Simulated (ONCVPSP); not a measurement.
**Po: one change to an ONCV potential, before and after**

* Element: polonium
* Generator: ONCVPSP 4.0.1
* Type: optimised norm-conserving Vanderbilt (ONCV)
* Functional: PBE
* Relativity: scalar-relativistic
* Frozen core: [Xe] 4f14
* Valence charge: 16
* Reference configuration: 5d10 6s2 6p4
* Partial waves: 6s: rc 1.95 bohr, ncon 4, nbas 8, qcut 3.4 1/bohr, 2 projectors, debl 2 Ha; 6p: rc 2.00 bohr, ncon 4, nbas 7, qcut 4.7 1/bohr, 2 projectors, debl 0.5 Ha; 5d: rc 1.50 bohr, ncon 5, nbas 9, qcut 11.9 1/bohr, 2 projectors, debl 3.3 Ha; f scattering state at 0.42 Ha: rc 1.85 bohr, ncon 4, nbas 8, qcut 6 1/bohr, 2 projectors, debl 0.4 Ha
* Local potential: polynomial inside 1.15 bohr (lpopt 1, dvloc0 3 Ha)
* Core correction: none

All-electron outer shells of the reference configuration (PBE, scalar-relativistic, ld1.x):

| shell | level (eV) | outermost node (bohr) | outermost maximum (bohr) |
| --- | --- | --- | --- |
| 5s | -171.91 | 0.43 | 0.76 |
| 5p | -106.19 | 0.47 | 0.83 |
| 5d | -33.23 | 0.50 | 0.99 |
| 6s | -16.91 | 0.96 | 1.79 |
| 6p | -5.62 | 1.11 | 2.30 |

Change: d: rc 1.38.

Cutoffs: the cutoffs (Ha) at which the residual kinetic energy of the hardest occupied pseudo-wave falls to 1 and 0.1 mHa per electron; they do not see the model core or the augmentation charge, which bear on the density cutoff. Errors are all-electron minus pseudo energies relative to the spin-unpolarised reference configuration.

Q: How do hardness, ghosts and transferability respond?

A: The potential gets harder (31 Ha and 51 Ha → 43 Ha and 55 Ha); both files keep a bound ghost (p, s); the errors of the 4 common tests hardly move. A smaller radius makes the pseudo-wave follow the all-electron one further in, where it bends more sharply, so more plane waves are needed.

```csv
quantity,base,changed
"cutoff, loose",31 Ha,43 Ha
"cutoff, tight",51 Ha,55 Ha
loose cutoff by channel,"s 21 Ha, p 6.5 Ha, d 31 Ha","s 21 Ha, p 6.5 Ha, d 43 Ha"
bound ghosts,"s, p","s, p"
GHOST(+) flags under 300 eV,none,none
"error for 5d10 6s2 6p3, meV [ΔE 9.21 eV]",-4.7,-4.7
"error for 5d10 6s2 6p2, meV [ΔE 26.21 eV]",-14,-14
"error for 5d10 6s2 6p1, meV [ΔE 51.71 eV]",-23,-23
"error for 5d10 6s2 6p0, meV [ΔE 86.31 eV]",-21,-21
s: phases at 1.97 bohr within 0.05 rad from the reference energy up to (Ha; the scan ends near 5),n/a,n/a
p: phases at 2.03 bohr within 0.05 rad from the reference energy up to (Ha; the scan ends near 5),4.1,4.1
f: phases at 1.88 bohr within 0.05 rad from the reference energy up to (Ha; the scan ends near 5),3.8,3.8
```

 A true bound ghost makes a file unfit for plane-wave use even where its test errors are small: the radial tests pick states by their node count and pass the ghost by.

The phases are scanned on a grid, which can step over a narrow ghost, so a range of agreement may be shorter than given.

Of two timed runs behind this, the shorter needed 6.2 s of wall time and the longer 6.5 s, on one thread (processor not recorded).
